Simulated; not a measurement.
Coupled-cluster diagnostics for Cu(NCMe)(SMe) (C₃H₆CuNS).

Geometry of the singlet (r2SCAN-D4/def2-SVP):

Cartesian coordinates in Å:
```
C -0.977 -0.140 1.940
C -1.969 -0.319 2.977
C 1.665 0.240 -3.224
Cu 1.076 0.233 -0.192
N -0.173 0.006 1.108
S 2.590 0.513 -1.660
H -1.540 -0.051 3.955
H -2.304 -1.367 3.014
H -2.842 0.326 2.788
H 1.246 -0.776 -3.289
H 2.375 0.366 -4.057
H 0.852 0.969 -3.361
```

Correlated methods freeze 18 core orbitals. No other spin state of charge 0 was run.

Q: Estimate the CCSD(T) correlation energy, the shares of MP2 and (T), T1 and the reference's ⟨S²⟩ for: charge 0, singlet, own geometry in def2-SVP; and the rough time on 4 threads of Arm Neoverse V1 on a shared host.

A: 
```tsv
state	basis	correlation (eV)	MP2 share (%)	(T) share (%)	T1	⟨S²⟩ (pure)	wall time	remarks
charge 0, singlet, own geometry	def2-SVP	-29.472	95.7	4.0	0.021	0.00 (0.00)	24 s	test for broken spin undecided
```
Customary marks for T1 are 0.02 (closed shells), 0.045 (open shells) and about 0.05 (3d metals). T1 exceeds 0.02 in 1 of 1 rows and 0.045 in 0; the higher it lies, the less the single-reference result can be trusted.
